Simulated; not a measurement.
Ionisation ladder of astatine, from At22+ to At43+. Each ion is in the ground configuration listed by NIST, and IE = E(next ion) - E(this ion). All-electron calculation, Dirac Kohn-Sham, relativistic LDA (MacDonald-Vosko exchange, VWN5 correlation), spin-unpolarised, spherical densities, finite nucleus; open shells fill j = l - 1/2 first; Fermi nuclear charge, rms radius 5.5391 fm. Program: a radial shooting solver on a logarithmic mesh with Libxc functionals.

species           configuration  E (hartree)  IE, Delta-SCF (eV)  -e(HOMO) (eV)   HOMO  <r> HOMO (bohr)  IE, NIST (eV)    kind  error (eV)
At22+    [Kr] 4d10 4f14 5s2 5p1  -22669.0140              620.76         605.64  5p1/2            0.748            630  theory        -9.2
At23+        [Kr] 4d10 4f14 5s2  -22646.2014              703.93         688.28  5s1/2            0.721            720  theory       -16.1
At24+        [Kr] 4d10 4f14 5s1  -22620.3325              735.24         719.59  5s1/2            0.715            750  theory       -14.8
At25+            [Kr] 4d10 4f14  -22593.3130              840.76         814.53  4f7/2            0.399            790  theory       +50.8
At26+            [Kr] 4d10 4f13  -22562.4156              894.02         867.20  4f7/2            0.393            860  theory       +34.0
At27+            [Kr] 4d10 4f12  -22529.5608              948.45         921.04  4f7/2            0.388            920  theory       +28.5
At28+            [Kr] 4d10 4f11  -22494.7059              1004.0         976.05  4f7/2            0.383            990  theory       +14.0
At29+            [Kr] 4d10 4f10  -22457.8086              1060.7         1032.2  4f7/2            0.378           1050  theory       +10.7
At30+             [Kr] 4d10 4f9  -22418.8272              1118.6         1089.5  4f7/2            0.373           1120  theory        -1.4
At31+             [Kr] 4d10 4f8  -22377.7207              1177.5         1147.8  4f7/2            0.369           1180  theory        -2.5
At32+             [Kr] 4d10 4f7  -22334.4484              1237.5         1207.3  4f7/2            0.364           1250  theory       -12.5
At33+             [Kr] 4d10 4f6  -22288.9702              1307.8         1276.8  4f5/2            0.356           1320  theory       -12.2
At34+             [Kr] 4d10 4f5  -22240.9102              1370.5         1338.9  4f5/2            0.352           1380  theory        -9.5
At35+             [Kr] 4d10 4f4  -22190.5469              1434.2         1402.2  4f5/2            0.348           1450  theory       -15.8
At36+             [Kr] 4d10 4f3  -22137.8408              1499.0         1466.4  4f5/2            0.344           1510  theory       -11.0
At37+             [Kr] 4d10 4f2  -22082.7529              1564.9         1531.8  4f5/2            0.341           1590  theory       -25.1
At38+             [Kr] 4d10 4f1  -22025.2447              1631.8         1598.2  4f5/2            0.337           1650  theory       -18.2
At39+                 [Kr] 4d10  -21965.2780              1947.2         1915.9  4d5/2            0.362           1948  theory        -0.8
At40+                  [Kr] 4d9  -21893.7187              2010.3         1978.7  4d5/2            0.360           2007  theory        +3.3
At41+                  [Kr] 4d8  -21819.8424              2073.9         2042.0  4d5/2            0.357           2071  theory        +2.9
At42+                  [Kr] 4d7  -21743.6273              2138.1         2105.9  4d5/2            0.355           2139  theory        -0.9
At43+                  [Kr] 4d6  -21665.0519              2202.9         2170.5  4d5/2            0.353           2203  theory        -0.1

Reference values: NIST Atomic Spectra Database (exp. = measured, semi-emp. = semi-empirical, theory = theoretical value adopted there). The ionisation energy per charge of the ion left behind rises most, in proportion, at At39+ ([Kr] 4d10), from 41.840 to 48.681 eV. Spin polarisation and multiplet splitting are left out, so open shells lie too high by an amount that depends on their filling.

Beside tabulated values, note that spin-unpolarised runs miss the spin-polarisation part of the exchange energy of open shells.

Time and hardware: 23 timed runs behind this took 0.07 to 0.11 s of wall time each (median 0.08 s), on one thread (processor not recorded).
